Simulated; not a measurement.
Values are calculated unless marked as measured or tabulated.
Ionisation ladder of magnesium, from Mg to Mg11+. Each ion is in the ground configuration listed by NIST, and IE = E(next ion) - E(this ion), with E = 0 for the bare nucleus. Code: a radial shooting solver on a logarithmic mesh with Libxc functionals. Model: scalar-relativistic Kohn-Sham, exchange-only LDA, spin-polarised, spherical densities, point nucleus; open shells are filled with parallel spins first.

[
 {"species": "Mg", "configuration": "[Ne] 3s2", "E (hartree)": "-198.56934", "IE, Delta-SCF (eV)": "6.497", "-e(HOMO) (eV)": "3.874", "HOMO": "3s", "<r> HOMO (bohr)": "3.21", "IE, NIST (eV)": "7.646", "kind": "exp.", "error (eV)": "-1.150"},
 {"species": "Mg+", "configuration": "[Ne] 3s1", "E (hartree)": "-198.33059", "IE, Delta-SCF (eV)": "14.717", "-e(HOMO) (eV)": "11.374", "HOMO": "3s up", "<r> HOMO (bohr)": "2.79", "IE, NIST (eV)": "15.035", "kind": "exp.", "error (eV)": "-0.319"},
 {"species": "Mg2+", "configuration": "[Ne]", "E (hartree)": "-197.78977", "IE, Delta-SCF (eV)": "78.556", "-e(HOMO) (eV)": "64.917", "HOMO": "2p", "<r> HOMO (bohr)": "0.686", "IE, NIST (eV)": "80.144", "kind": "exp.", "error (eV)": "-1.588"},
 {"species": "Mg3+", "configuration": "[He] 2s2 2p5", "E (hartree)": "-194.90291", "IE, Delta-SCF (eV)": "107.46", "-e(HOMO) (eV)": "92.636", "HOMO": "2p down", "<r> HOMO (bohr)": "0.648", "IE, NIST (eV)": "109.27", "kind": "semi-emp.", "error (eV)": "-1.8"},
 {"species": "Mg4+", "configuration": "[He] 2s2 2p4", "E (hartree)": "-190.95390", "IE, Delta-SCF (eV)": "138.16", "-e(HOMO) (eV)": "122.61", "HOMO": "2p down", "<r> HOMO (bohr)": "0.615", "IE, NIST (eV)": "141.33", "kind": "semi-emp.", "error (eV)": "-3.2"},
 {"species": "Mg5+", "configuration": "[He] 2s2 2p3", "E (hartree)": "-185.87679", "IE, Delta-SCF (eV)": "185.69", "-e(HOMO) (eV)": "167.14", "HOMO": "2p up", "<r> HOMO (bohr)": "0.570", "IE, NIST (eV)": "186.8", "kind": "semi-emp.", "error (eV)": "-1.1"},
 {"species": "Mg6+", "configuration": "[He] 2s2 2p2", "E (hartree)": "-179.05298", "IE, Delta-SCF (eV)": "224.13", "-e(HOMO) (eV)": "204.61", "HOMO": "2p up", "<r> HOMO (bohr)": "0.545", "IE, NIST (eV)": "225.0", "kind": "semi-emp.", "error (eV)": "-0.9"},
 {"species": "Mg7+", "configuration": "[He] 2s2 2p1", "E (hartree)": "-170.81621", "IE, Delta-SCF (eV)": "263.97", "-e(HOMO) (eV)": "243.93", "HOMO": "2p up", "<r> HOMO (bohr)": "0.523", "IE, NIST (eV)": "265.92", "kind": "semi-emp.", "error (eV)": "-2.0"},
 {"species": "Mg8+", "configuration": "[He] 2s2", "E (hartree)": "-161.11551", "IE, Delta-SCF (eV)": "322.24", "-e(HOMO) (eV)": "306.51", "HOMO": "2s", "<r> HOMO (bohr)": "0.574", "IE, NIST (eV)": "327.99", "kind": "semi-emp.", "error (eV)": "-5.7"},
 {"species": "Mg9+", "configuration": "[He] 2s1", "E (hartree)": "-149.27334", "IE, Delta-SCF (eV)": "365.63", "-e(HOMO) (eV)": "349.15", "HOMO": "2s up", "<r> HOMO (bohr)": "0.558", "IE, NIST (eV)": "367.49", "kind": "theory", "error (eV)": "-1.9"},
 {"species": "Mg10+", "configuration": "[He]", "E (hartree)": "-135.83671", "IE, Delta-SCF (eV)": "1747.8", "-e(HOMO) (eV)": "1678.8", "HOMO": "1s", "<r> HOMO (bohr)": "0.129", "IE, NIST (eV)": "1761.8", "kind": "theory", "error (eV)": "-14.0"},
 {"species": "Mg11+", "configuration": "1s1", "E (hartree)": "-71.60538", "IE, Delta-SCF (eV)": "1948.5", "-e(HOMO) (eV)": "1875.8", "HOMO": "1s up", "<r> HOMO (bohr)": "0.125", "IE, NIST (eV)": "1962.7", "kind": "theory", "error (eV)": "-14.2"}
]

Reference values: NIST Atomic Spectra Database (exp. = measured, semi-emp. = semi-empirical, theory = theoretical value adopted there). The ionisation energy per charge of the ion left behind rises most, in proportion, at Mg10+ ([He]), from 36.563 to 158.89 eV. Against the entries that are not theoretical the mean signed error is -2.9 % and the largest -15.0 %. Open shells are spherical and high-spin; term and fine-structure splittings are not resolved.

Timing: 12 timed runs behind this needed 0.01 to 0.12 s of wall time each (median 0.07 s), on one thread (processor not recorded).
